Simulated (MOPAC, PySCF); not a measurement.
C9H9B2N, SMILES `Bc1ccc2nc(B)ccc2c1`, neutral singlet in the gas phase. 

Z-matrix (Å, degrees):
```
C
C 1 1.4207
H 2 1.1024 1 118.66
C 2 1.4039 3 119.48 1 -179.99
C 1 1.4228 2 123.43 3 -0.01
C 5 1.3838 1 118.93 2 -179.97
H 6 1.1003 5 120.96 1 179.99
H 5 1.1019 6 121.61 7 0.00
C 6 1.4372 7 118.89 5 -180.00
N 9 1.3494 6 121.71 7 180.00
C 10 1.3579 9 118.97 6 0.02
C 11 1.4315 10 118.47 9 179.99
C 12 1.3812 11 120.49 10 -179.98
H 12 1.0997 13 122.56 4 -180.00
H 13 1.1012 12 119.91 14 -0.01
B 4 1.5461 2 120.28 3 0.02
H 16 1.2173 4 120.45 2 179.98
H 16 1.2175 17 119.67 4 179.99
B 9 1.5612 10 117.22 11 -179.97
H 19 1.2125 9 119.85 10 -0.12
H 19 1.2179 20 120.56 9 -180.00
```
Charge 0, multiplicity 1.

All levels are single points at this geometry (PBE-D3(BJ)/def2-SVP); Pople sets use spherical d functions. Orbital energies aren't observables, and empty levels follow the basis.

```csv
level,HOMO (eV),LUMO (eV),gap (eV),dipole (D),"vertical IE, Delta-SCF (eV)"
PBE-D3(BJ)/def2-TZVP in PySCF,-6.09,-3.91,2.18,1.86,–
B3LYP/6-311+G** in PySCF,-6.99,-3.26,3.74,2.00,–
HF/6-31G* in PySCF,-8.48,0.58,9.05,2.09,–
PM3 in MOPAC,-9.40,-1.77,7.63,1.80,–
PM6 in MOPAC,-9.30,-1.56,7.74,2.11,–
PM7 in MOPAC,-9.29,-1.62,7.67,2.18,–
```
